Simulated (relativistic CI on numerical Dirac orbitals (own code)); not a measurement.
## Electric-dipole transitions in Ds69+

Method of calculation: Dirac-Coulomb-Breit CI, KLI orbitals optimised for each configuration, model QED (radiative potential, 1s self-energy scaled to tabulated hydrogen-like ionisation energies), unscaled Slater integrals (own radial code, finite nucleus).

Configurations in the expansion (outside the closed core [Ar] 3d10): 4s²4p⁶4d⁵, 4s²4p⁶4d⁴4f, 4s²4p⁵4d⁶, 4s²4p⁵4d⁵4f, 4s4p⁶4d⁶, 4s4p⁶4d⁵4f, 4s²4p⁶4d³4f5s, 4s²4p⁶4d⁴5s, 4s²4p⁶4d⁴5p, 4s²4p⁶4d⁴5d, 4s²4p⁵4d⁵5s, 4s²4p⁶4d⁴5f, 4s²4p⁶4d³5s5p, 4s²4p⁶4d⁴5g, 4s4p⁶4d⁴4f5s, 4p⁶4d⁶4f, 4s²4p⁶4d⁴6s, 4p⁶4d⁷, 4p⁵4d⁸, 4p⁵4d⁷4f, 4s²4p⁶4d³5s², 4s²4p⁶4d²4f5s², 4s²4p⁵4d³4f5s², 4s4p⁶4d³4f5s². Double excitations out of closed p, d and f shells are left out; levels of such configurations are missing from the list, as are those of other unlisted configurations, and high levels can miss mixing partners. These lack a partner that the ground configuration has and come out too high: 4s²4p⁵4d⁵5s.

| λ vac (Å) | Lower | Upper | A (s⁻¹) | E lower (10³ cm⁻¹) | E upper (10³ cm⁻¹) |
| --- | --- | --- | --- | --- | --- |
| 21.907 | 4s²4p⁶4d⁵ ⁴G7/2 [3] | 4s²4p⁶4d⁴4f ⁴F°7/2 [234] | 2.44e+12 | 1135.4 | 5700.2 |
| 21.939 | 4s²4p⁶4d⁵ ²D5/2 [1] | 4s²4p⁶4d⁴4f ²F°5/2 [83] | 1.05e+13 | 0.0 | 4558.2 |
| 21.993 | 4s²4p⁶4d⁵ ²D5/2 [1] | 4s²4p⁶4d⁴4f ²D°5/2 [82] | 3.68e+12 | 0.0 | 4547.0 |
| 22.054 | 4s²4p⁶4d⁵ ²D5/2 [1] | 4s²4p⁶4d⁴4f ²P°3/2 [79] | 1.18e+13 | 0.0 | 4534.3 |
| 22.083 | 4s²4p⁶4d⁵ ⁶S5/2 [2] | 4s²4p⁶4d⁴4f ⁴F°3/2 [207] | 3.29e+12 | 1072.7 | 5601.1 |
| 22.092 | 4s²4p⁶4d⁵ ²G9/2 [6] | 4s²4p⁶4d⁴4f ²H°9/2 [236] | 2.57e+12 | 1177.1 | 5703.5 |
| 22.099 | 4s²4p⁶4d⁵ ⁴G7/2 [3] | 4s²4p⁶4d⁴4f ²F°7/2 [230] | 2.07e+12 | 1135.4 | 5660.5 |
| 22.105 | 4s²4p⁶4d⁵ ⁴G7/2 [3] | 4s²4p⁶4d⁴4f ⁴P°5/2 [229] | 8.64e+12 | 1135.4 | 5659.3 |
| 22.109 | 4s²4p⁶4d⁵ ²G9/2 [6] | 4s²4p⁶4d⁴4f ⁴F°7/2 [234] | 2.44e+12 | 1177.1 | 5700.2 |
| 22.110 | 4s²4p⁶4d⁵ ⁴G7/2 [3] | 4s²4p⁶4d⁴4f ²G°9/2 [228] | 1.67e+12 | 1135.4 | 5658.3 |
| 22.128 | 4s²4p⁶4d⁵ ⁶S5/2 [11] | 4s²4p⁶4d⁴4f ²D°3/2 [398] | 9.19e+12 | 2201.7 | 6720.9 |
| 22.167 | 4s²4p⁶4d⁵ ⁶S5/2 [2] | 4s²4p⁶4d⁴4f ⁴D°5/2 [202] | 7.68e+12 | 1072.7 | 5583.9 |
| 22.184 | 4s²4p⁶4d⁵ ²H11/2 [4] | 4s²4p⁶4d⁴4f ²H°11/2 [226] | 7.90e+12 | 1143.2 | 5651.0 |
| 22.215 | 4s²4p⁶4d⁵ ²D5/2 [1] | 4s²4p⁶4d⁴4f ²G°7/2 [74] | 2.54e+12 | 0.0 | 4501.4 |
| 22.244 | 4s²4p⁶4d⁵ ²D5/2 [7] | 4s²4p⁶4d⁴4f ⁴F°7/2 [234] | 2.63e+12 | 1204.5 | 5700.2 |
| 22.248 | 4s²4p⁶4d⁵ ²D3/2 [10] | 4s²4p⁶4d⁴4f ²F°5/2 [269] | 7.01e+12 | 1347.7 | 5842.4 |
| 22.259 | 4s²4p⁶4d⁵ ⁶S5/2 [2] | 4s²4p⁶4d⁴4f ²G°7/2 [196] | 3.46e+12 | 1072.7 | 5565.3 |
| 22.268 | 4s²4p⁶4d⁵ ²D5/2 [7] | 4s²4p⁶4d⁴4f ²D°5/2 [233] | 4.24e+12 | 1204.5 | 5695.3 |
| 22.304 | 4s²4p⁶4d⁵ ²G9/2 [6] | 4s²4p⁶4d⁴4f ²F°7/2 [230] | 3.55e+12 | 1177.1 | 5660.5 |
| 22.315 | 4s²4p⁶4d⁵ ²G9/2 [6] | 4s²4p⁶4d⁴4f ²G°9/2 [228] | 4.24e+12 | 1177.1 | 5658.3 |
| 22.326 | 4s²4p⁶4d⁵ ²F7/2 [8] | 4s²4p⁶4d⁴4f ²H°9/2 [236] | 4.40e+12 | 1224.4 | 5703.5 |
| 22.348 | 4s²4p⁶4d⁵ ⁴D7/2 [12] | 4s²4p⁶4d⁴4f ⁴G°7/2 [400] | 4.01e+12 | 2254.4 | 6729.1 |
| 22.352 | 4s²4p⁶4d⁵ ²G9/2 [6] | 4s²4p⁶4d⁴4f ²H°11/2 [226] | 3.81e+12 | 1177.1 | 5651.0 |
| 22.389 | 4s²4p⁶4d⁵ ²D5/2 [1] | 4s²4p⁶4d⁴4f ⁴D°7/2 [70] | 7.76e+12 | 0.0 | 4466.5 |
| 22.448 | 4s²4p⁶4d⁵ ⁴G9/2 [14] | 4s²4p⁶4d⁴4f ⁴G°9/2 [399] | 6.12e+12 | 2268.1 | 6722.7 |
| 22.454 | 4s²4p⁶4d⁵ ⁴D3/2 [5] | 4s²4p⁶4d⁴4f ⁴F°5/2 [209] | 5.57e+12 | 1149.9 | 5603.3 |
| 22.526 | 4s²4p⁶4d⁵ ⁴G7/2 [3] | 4s²4p⁶4d⁴4f ⁴F°9/2 [199] | 1.88e+12 | 1135.4 | 5574.7 |
| 22.542 | 4s²4p⁶4d⁵ ²F7/2 [8] | 4s²4p⁶4d⁴4f ²F°7/2 [230] | 3.35e+12 | 1224.4 | 5660.5 |
| 22.553 | 4s²4p⁶4d⁵ ²F7/2 [8] | 4s²4p⁶4d⁴4f ²G°9/2 [228] | 2.50e+12 | 1224.4 | 5658.3 |
| 22.558 | 4s²4p⁶4d⁵ ²H11/2 [4] | 4s²4p⁶4d⁴4f ²I°13/2 [200] | 7.99e+12 | 1143.2 | 5576.2 |
| 22.574 | 4s²4p⁶4d⁵ ⁴G7/2 [3] | 4s²4p⁶4d⁴4f ²G°7/2 [196] | 3.72e+12 | 1135.4 | 5565.3 |
| 22.596 | 4s²4p⁶4d⁵ ²H11/2 [4] | 4s²4p⁶4d⁴4f ²H°11/2 [198] | 3.05e+12 | 1143.2 | 5568.7 |
| 22.613 | 4s²4p⁶4d⁵ ⁴G7/2 [3] | 4s²4p⁶4d⁴4f ⁴F°9/2 [195] | 2.82e+12 | 1135.4 | 5557.7 |
| 22.635 | 4s²4p⁶4d⁵ ⁴G11/2 [13] | 4s²4p⁶4d⁴4f ²K°13/2 [383] | 2.81e+12 | 2256.2 | 6674.2 |
| 22.653 | 4s²4p⁶4d⁵ ²H11/2 [4] | 4s²4p⁶4d⁴4f ⁴F°9/2 [195] | 1.72e+12 | 1143.2 | 5557.7 |
| 22.755 | 4s²4p⁶4d⁵ ²D5/2 [7] | 4s²4p⁶4d⁴4f ²F°7/2 [206] | 2.82e+12 | 1204.5 | 5599.1 |
| 22.771 | 4s²4p⁶4d⁵ ²G9/2 [6] | 4s²4p⁶4d⁴4f ²H°11/2 [198] | 3.92e+12 | 1177.1 | 5568.7 |
| 22.789 | 4s²4p⁶4d⁵ ²G9/2 [6] | 4s²4p⁶4d⁴4f ²G°7/2 [196] | 2.37e+12 | 1177.1 | 5565.3 |
| 22.794 | 4s²4p⁶4d⁵ ²I13/2 [15] | 4s²4p⁶4d⁴4f ²K°13/2 [383] | 2.68e+12 | 2287.0 | 6674.2 |
| 22.826 | 4s²4p⁶4d⁵ ²I13/2 [15] | 4s²4p⁶4d⁴4f ²K°15/2 [382] | 6.64e+12 | 2287.0 | 6667.9 |
| 23.713 | 4s²4p⁶4d⁵ ⁶S5/2 [2] | 4s²4p⁶4d⁴4f ⁴D°7/2 [162] | 1.81e+12 | 1072.7 | 5289.9 |
| 23.915 | 4s²4p⁶4d⁵ ²H11/2 [4] | 4s²4p⁶4d⁴4f ²G°9/2 [165] | 1.61e+12 | 1143.2 | 5324.7 |
| 28.567 | 4s²4p⁶4d⁵ ⁴G11/2 [13] | 4s²4p⁶4d⁴4f ²I°13/2 [250] | 1.28e+12 | 2256.2 | 5756.8 |
| 28.865 | 4s²4p⁶4d⁵ ²I13/2 [15] | 4s²4p⁶4d⁴4f ²K°15/2 [248] | 1.19e+12 | 2287.0 | 5751.3 |
| 29.492 | 4s²4p⁶4d⁵ ²H11/2 [4] | 4s²4p⁶4d⁴4f ²I°13/2 [78] | 6.50e+11 | 1143.2 | 4534.0 |

Terms are leading LS components. Brackets give the number of a level in order of energy, since labels repeat. The list gives strong lines, with weight on those to low levels, without lines whose two gauges differ by over a factor of 2.5, among the lowest 400 of 10805 levels, so that lines to higher ones, which can be the strongest, are missing. Levels whose partners in the same complex of configurations lie outside the list can be far off, and so can their lines. Rates are taken at the computed energies, electric ones in the length gauge.

At this charge energies of transitions that change n are usually good to better than 1 %, and those within a shell (Δn = 0) to a few per cent.

LS names give the leading component of a level, which can be under half, so a name can repeat, a term be missing and a line seem to break the LS rules.

Timing: the calculation behind this took 15 s of wall time on one thread of Arm Neoverse V2. The host was shared, so the time is rough.
